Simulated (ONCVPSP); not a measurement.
# Building the ONCV potential for palladium (Pd) (PBE, scalar-relativistic).

ONCVPSP 4.0.1 was run on this input:

```
# ATOM AND REFERENCE CONFIGURATION
# atsym  z   nc   nv     iexc    psfile
  Pd 46.00    6    3        4      upf
#
#   n    l    f
    1    0    2.00
    2    0    2.00
    2    1    6.00
    3    0    2.00
    3    1    6.00
    3    2   10.00
    4    0    2.00
    4    1    6.00
    4    2   10.00
#
# PSEUDOPOTENTIAL AND OPTIMIZATION
# lmax
    3
#
#   l,   rc,      ep,       ncon, nbas, qcut
    0    1.00    0.00    4    9    5.20
    1    1.15    0.00    4    7    6.10
    2    1.90    0.00    5   10    7.90
    3    1.80    0.10    3    6    6.80
#
# LOCAL POTENTIAL
# lloc, lpopt,  rc(5),   dvloc0
    4    5    0.85    1.00
#
# VANDERBILT-KLEINMAN-BYLANDER PROJECTORs
# l, nproj, debl
    0    2    1.40
    1    2    2.50
    2    2    1.50
    3    2    1.40
#
# MODEL CORE CHARGE
# icmod, fcfact, rcfact
    0    0.00    0.00
#
# LOG DERIVATIVE ANALYSIS
# epsh1, epsh2, depsh
   -5.00    5.00    0.04
#
# OUTPUT GRID
# rlmax, drl
    6.00    0.01
#
# TEST CONFIGURATIONS
# ncnf
    4
# nvcnf
#   n    l    f
    3
    4    0    2.00
    4    1    6.00
    4    2    9.00
#
    3
    4    0    2.00
    4    1    6.00
    4    2    8.00
#
    3
    4    0    2.00
    4    1    6.00
    4    2    7.00
#
    4
    4    0    2.00
    4    1    6.00
    4    2    9.00
    5    0    1.00
#
```

Command:

```bash
oncvpsp.x < Pd.dat > Pd.out
```

The program printed (shortened: citation, most of the input echo, consistency checks and plot data are left out):

```
ONCVPSP  (Optimized Norm-Conservinng Vanderbilt PSeudopotential)
scalar-relativistic version 4.0.1

#   n    l    f        energy (Ha)
    1    0    2.00    -8.8809807E+02
    2    0    2.00    -1.2966141E+02
    2    1    6.00    -1.1624568E+02
    3    0    2.00    -2.3374806E+01
    3    1    6.00    -1.8965080E+01
    3    2   10.00    -1.1962057E+01
    4    0    2.00    -3.1358850E+00
    4    1    6.00    -1.8815280E+00
    4    2   10.00    -1.4875187E-01

Reference configufation results
  iterations    33
  all-electron total energy (Ha)   -5.04589139D+03

Begin loop to  construct optimized pseudo wave functions
and semi-local pseudopoentials for all angular momenta

WARNING wellstate: negative energy specified for n= 5 l=  0
WARNING scattering state with energy  0.25000000
WARNING will be used for the first projector

   Wellstate for l =  0  n =  5
     eigenvalue =   0.2500
     asymptotic potential =   0.7500
     half-point radius =  2.5772

Calculating optimized projector #   1

 for l=   0

    Fraction of norm inside rc  0.602958
    Optimizing pswf for qcut=   5.18 a_B^-1,  ecut=  13.43 Ha
    Residual kinetic energy error=  1.39D-01 Ha

    Energy error per electron        Cutoff
         Ha          eV             Ha
         0.01000     0.27211      150.67
         0.00100     0.02721      236.27
         0.00010     0.00272      303.77
         0.00001     0.00027      421.04

Calculating optimized projector #   2

 for l=   0

    Fraction of norm inside rc  0.061627
    Optimizing pswf for qcut=   5.18 a_B^-1,  ecut=  13.43 Ha
    Residual kinetic energy error=  3.79D-02 Ha

    Energy error per electron        Cutoff
         Ha          eV             Ha
         0.01000     0.27211       21.10
         0.00100     0.02721      125.02
         0.00010     0.00272      297.20
         0.00001     0.00027      371.55

   Wellstate for l =  1  n =  5
     eigenvalue =   0.6185
     asymptotic potential =   1.1185
     half-point radius =  2.7866

Calculating optimized projector #   1

 for l=   1

    Fraction of norm inside rc  0.654390
    Optimizing pswf for qcut=   6.08 a_B^-1,  ecut=  18.50 Ha
    Residual kinetic energy error=  1.19D-02 Ha

    Energy error per electron        Cutoff
         Ha          eV             Ha
         0.01000     0.27211       21.99
         0.00100     0.02721       96.76
         0.00010     0.00272      116.09
         0.00001     0.00027      159.98

Calculating optimized projector #   2

 for l=   1

    Fraction of norm inside rc  0.075087
    Optimizing pswf for qcut=   6.08 a_B^-1,  ecut=  18.50 Ha
    Residual kinetic energy error=  2.85D-03 Ha

    Energy error per electron        Cutoff
         Ha          eV             Ha
         0.01000     0.27211       11.60
         0.00100     0.02721       28.85
         0.00010     0.00272       89.10
         0.00001     0.00027      150.19

   Wellstate for l =  2  n =  6
     eigenvalue =   1.3512
     asymptotic potential =   1.8512
     half-point radius =  4.8927

Calculating optimized projector #   1

 for l=   2

    Fraction of norm inside rc  0.734177
    Optimizing pswf for qcut=   7.89 a_B^-1,  ecut=  31.12 Ha
    Residual kinetic energy error=  7.97D-06 Ha

    Energy error per electron        Cutoff
         Ha          eV             Ha
         0.01000     0.27211       19.20
         0.00100     0.02721       23.88
         0.00010     0.00272       27.45
         0.00001     0.00027       31.19

Calculating optimized projector #   2

 for l=   2

    Fraction of norm inside rc  0.084654
    Optimizing pswf for qcut=   7.89 a_B^-1,  ecut=  31.12 Ha
    Residual kinetic energy error=  9.79D-06 Ha

    Energy error per electron        Cutoff
         Ha          eV             Ha
         0.01000     0.27211       17.67
         0.00100     0.02721       23.19
         0.00010     0.00272       27.46
         0.00001     0.00027       31.28

   Wellstate for l =  3  n =  4
     eigenvalue =   0.1000
     asymptotic potential =   0.6000
     half-point radius = 26.9909

   Wellstate for l =  3  n =  5
     eigenvalue =   1.5000
     asymptotic potential =   2.0000
     half-point radius =  4.6168

Calculating optimized projector #   1

 for l=   3

    Fraction of norm inside rc  0.000013
    Optimizing pswf for qcut=   6.79 a_B^-1,  ecut=  23.06 Ha
    Residual kinetic energy error=  3.23D-09 Ha

    Energy error per electron        Cutoff
         Ha          eV             Ha
         0.01000     0.27211        0.16
         0.00100     0.02721        0.32
         0.00010     0.00272        0.60
         0.00001     0.00027        3.04

Calculating optimized projector #   2

 for l=   3

    Fraction of norm inside rc  0.212329
    Optimizing pswf for qcut=   6.79 a_B^-1,  ecut=  23.06 Ha
    Residual kinetic energy error=  9.89D-04 Ha

    Energy error per electron        Cutoff
         Ha          eV             Ha
         0.01000     0.27211       17.97
         0.00100     0.02721       23.11
         0.00010     0.00272       40.42
         0.00001     0.00027       62.73

Construct Vanderbilt / Kleinmman-Bylander projectors

B matrix Hermiticity error, ll=   0
   1   2    6.0353E-04

  Orthonormal projector coefficients  4.0448E+01  1.4727E+01

B matrix Hermiticity error, ll=   1
   1   2    3.9939E-04

  Orthonormal projector coefficients  1.6622E+01  5.0530E+00

B matrix Hermiticity error, ll=   2
   1   2   -1.2639E-04

  Orthonormal projector coefficients  6.0822E+00 -2.4200E+00

B matrix Hermiticity error, ll=   3
   1   2    3.0348E-07

  Orthonormal projector coefficients -6.0475E+00 -4.0290E+00

Pseudoatom total energy -127.255018

Diagnostic tests using Vanderbilt-Kleinman-Bylander pseudopotentials
  1 or more projectors used as specified by nproj input data

   l    rcore       rmatch      e in        delta e   norm test  slope test

   0   1.0021975   1.0326264  -3.1358850  -0.0000748   1.0002042   1.0002564
   0   1.0021975   1.0326264   0.2500000  -0.0000203   1.0006114   1.0006114

   1   1.1500240   1.1849412  -1.8815280  -0.0000334   1.0001759   1.0002146
   1   1.1500240   1.1849412   0.6184720   0.0000008   1.0004580   1.0004580

   2   1.9008037   1.9585162  -0.1487519  -0.0000039   1.0000864   1.0000861
   2   1.9008037   1.9585162   1.3512481   0.0000057   1.0002145   1.0002145

   3   1.8011730   1.8558606   0.1000000  -0.0001053   1.0000153   1.0000153
   3   1.8011730   1.8558606   1.5000000   0.0000148   1.0000722   1.0000722

 Testing for bound ghosts
   n   l    E NL Schr. Eq   E Basis Diag.   E Cutoff

   1   0       -3.135960       -3.135259    346.61

   2   1       -1.881561       -1.880854    168.02

   3   2       -0.148756       -0.146854    153.46

 Testing for highly-localized positive-energy ghosts
       l    <radius>/rc     E Basis Diag.   E Cutoff

       0        0.506600        7.521749    346.61  WARNING - GHOST(+)

Test configuration 0

   n   l     f        eae           eps        diff
   1   0  2.0000 -888.09806789
   2   0  2.0000 -129.66141268
   2   1  6.0000 -116.24568379
   3   0  2.0000  -23.37480635
   3   1  6.0000  -18.96507966
   3   2 10.0000  -11.96205705
   4   0  2.0000   -3.13588497   -3.13595973   -7.48D-05
   4   1  6.0000   -1.88152800   -1.88156138   -3.34D-05
   4   2 10.0000   -0.14875187   -0.14875576   -3.89D-06

    Total energies and differences
      AE_ref= -5.04589139D+03  AE_tst= -5.04589139D+03  dif=  0.00D+00
      PS_ref= -1.27255018D+02  PS_tst= -1.27255018D+02  dif= -1.11D-12
      PSP excitation error=  1.11D-12

Test configuration 1

   n   l     f        eae           eps        diff
   1   0  2.0000 -888.51456186
   2   0  2.0000 -130.08003669
   2   1  6.0000 -116.66409995
   3   0  2.0000  -23.79386541
   3   1  6.0000  -19.38414227
   3   2 10.0000  -12.38120523
   4   0  2.0000   -3.55297633   -3.55278724    1.89D-04
   4   1  6.0000   -2.29556440   -2.29546552    9.89D-05
   4   2  9.0000   -0.53705891   -0.53705362    5.29D-06

    Total energies and differences
      AE_ref= -5.04589139D+03  AE_tst= -5.04555641D+03  dif=  3.35D-01
      PS_ref= -1.27255018D+02  PS_tst= -1.26920032D+02  dif=  3.35D-01
      PSP excitation error= -3.48D-06

Test configuration 2

   n   l     f        eae           eps        diff
   1   0  2.0000 -889.03136842
   2   0  2.0000 -130.60102612
   2   1  6.0000 -117.18479811
   3   0  2.0000  -24.31259753
   3   1  6.0000  -19.90287743
   3   2 10.0000  -12.90042856
   4   0  2.0000   -4.06011143   -4.05938412    7.27D-04
   4   1  6.0000   -2.79643687   -2.79603176    4.05D-04
   4   2  8.0000   -1.00419901   -1.00394095    2.58D-04

    Total energies and differences
      AE_ref= -5.04589139D+03  AE_tst= -5.04479134D+03  dif=  1.10D+00
      PS_ref= -1.27255018D+02  PS_tst= -1.26155016D+02  dif=  1.10D+00
      PSP excitation error=  4.55D-05

Test configuration 3

psatom: WARNING lschvkbb convergence error n,l,iter=   3   2   3
ea(ii),et,emin,emax -1.487558E-01 -1.636313E-01 -1.636313E-01 -1.636313E-01
run_config: WARNING for fully non-local PS atom, stg. 1
 WARNING no output for configuration 4

Test configuration 4

   n   l     f        eae           eps        diff
   1   0  2.0000 -888.22282800
   2   0  2.0000 -129.79238869
   2   1  6.0000 -116.37622497
   3   0  2.0000  -23.50488605
   3   1  6.0000  -19.09517456
   3   2 10.0000  -12.09258418
   4   0  2.0000   -3.26029824   -3.25983945    4.59D-04
   4   1  6.0000   -2.00167906   -2.00140870    2.70D-04
   4   2  9.0000   -0.24575659   -0.24571775    3.88D-05
   5   0  1.0000   -0.16003638   -0.16007277   -3.64D-05

    Total energies and differences
      AE_ref= -5.04589139D+03  AE_tst= -5.04583624D+03  dif=  5.52D-02
      PS_ref= -1.27255018D+02  PS_tst= -1.27199942D+02  dif=  5.51D-02
      PSP excitation error=  7.76D-05
```

The run took about 3.5 s on one core of a shared server CPU.
